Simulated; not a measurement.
The numbers below are computed, except where a source is named.
Rf2+, configuration [Rn] 5f14 7s2. Level of theory: scalar-relativistic Kohn-Sham, PBE, spin-polarised, spherical densities, point nucleus (a radial shooting solver on a logarithmic mesh with Libxc functionals).

Unscreened Slater integrals over Kohn-Sham orbitals (cm^-1). They are taken over the spin-up orbitals.

| integral | value |
|---|---|
| F0(7s,7s) | 70001 |
| F0(7s,5f) | 88508 |
| G3(7s,5f) | 4646.9 |
| F0(7s,6p) | 84506 |
| G1(7s,6p) | 10117 |
| F0(5f,5f) | 213180 |
| F2(5f,5f) | 106340 |
| F4(5f,5f) | 69792 |
| F6(5f,5f) | 51405 |
| F0(5f,6p) | 158580 |
| F2(5f,6p) | 66473 |
| G2(5f,6p) | 38952 |
| G4(5f,6p) | 29404 |
| F0(6p,6p) | 137110 |
| F2(6p,6p) | 75050 |

Time and hardware: the calculation behind this took 0.51 s of wall time on one thread (processor not recorded).
